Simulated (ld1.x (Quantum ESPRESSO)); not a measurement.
# Scattering properties, TM potential for Tc

- Element: Tc
- Generator: ld1.x (Quantum ESPRESSO) 7.5
- Type: norm-conserving Troullier–Martins (Kleinman–Bylander form)
- Functional: PBEsol
- Relativity: scalar-relativistic
- Frozen core: [Ar] 3d10
- Valence charge: 15
- Reference configuration: 4s2 4p6 4d5 5s2 5p0
- Partial waves: 4s (bound): rc 1.10 bohr; 4p (bound): rc 1.05 bohr; 4d (bound): rc 1.80 bohr
- Local potential: all-electron potential smoothed inside 1.65 bohr (lloc = -1)
- Core correction: Bessel-smoothed model core inside 0.90 bohr

Occupied shells without a wave of their own: 5s. They enter only through the test configuration that unscreens the potential, and ld1.x also counts them in the model core charge.

The phase is arctan(r·u′/u) with u = r·R(r), unwrapped; energies in Ry, scanned from -7 to 5 Ry. A pole is an energy at which the radial function vanishes at the test radius. The pseudo phase is shifted by a multiple of π to meet the all-electron one at the reference energy, and phase errors are pseudo minus all-electron; the curves can meet again beyond the range given. Levels narrower than the energy grid can be missing from the lists of poles.

Question: For each channel, where are the poles, and over which energies does the pseudopotential scatter like the atom?

Answer:

```json
{"channel": "s", "radius (bohr)": "1.95", "reference energy (Ry)": "-5.39", "poles, all-electron": "-5.04", "poles, pseudo": "-5.04", "unbroken range about the reference energy with phases within 0.05 rad": "below 0.4", "phase error 1 Ry above the reference energy (rad)": "+0.001"}
{"channel": "p", "radius (bohr)": "1.95", "reference energy (Ry)": "-3.33", "poles, all-electron": "-2.72", "poles, pseudo": "-2.71", "unbroken range about the reference energy with phases within 0.05 rad": "below 1.9", "phase error 1 Ry above the reference energy (rad)": "+0.001"}
{"channel": "d", "radius (bohr)": "1.95", "reference energy (Ry)": "-0.49", "poles, all-electron": "1.01", "poles, pseudo": "1.01", "unbroken range about the reference energy with phases within 0.05 rad": "the whole range", "phase error 1 Ry above the reference energy (rad)": "+0.000"}
```

ld1.x takes every shell without a wave as core, so the model core holds the 5s electrons as well and exchange and correlation see them twice. This cancels in the reference configuration, but the file is broken for other ones, and its errors say nothing about a proper core correction.

Phases in the s channel:

```csv
E (Ry),all-electron,pseudo
-7.00,1.273,1.273
-6.74,1.243,1.244
-6.48,1.197,1.198
-6.22,1.113,1.114
-5.96,0.905,0.906
-5.70,-0.000,0.002
-5.44,-1.226,-1.226
-5.18,-1.506,-1.506
-4.92,-1.608,-1.607
-4.66,-1.662,-1.661
-4.40,-1.697,-1.696
-4.14,-1.724,-1.723
-3.88,-1.745,-1.744
-3.62,-1.764,-1.762
-3.36,-1.781,-1.779
-3.10,-1.797,-1.795
-2.84,-1.813,-1.811
-2.58,-1.830,-1.827
-2.32,-1.848,-1.845
-2.06,-1.867,-1.863
-1.80,-1.888,-1.883
-1.54,-1.911,-1.905
-1.28,-1.937,-1.929
-1.02,-1.967,-1.957
-0.76,-2.003,-1.990
-0.50,-2.045,-2.028
-0.24,-2.096,-2.074
0.02,-2.160,-2.130
0.28,-2.241,-2.201
0.54,-2.347,-2.291
0.80,-2.487,-2.407
1.06,-2.673,-2.561
1.32,-2.912,-2.760
1.58,-3.194,-3.007
1.84,-3.482,-3.284
2.10,-3.734,-3.553
2.36,-3.933,-3.781
2.62,-4.084,-3.961
2.88,-4.197,-4.098
3.14,-4.283,-4.202
3.40,-4.351,-4.283
3.66,-4.405,-4.347
3.92,-4.448,-4.398
4.18,-4.485,-4.440
4.44,-4.515,-4.475
4.70,-4.541,-4.505
4.96,-4.564,-4.530
```

The calculation behind this took 1.6 s on one thread (processor not recorded).
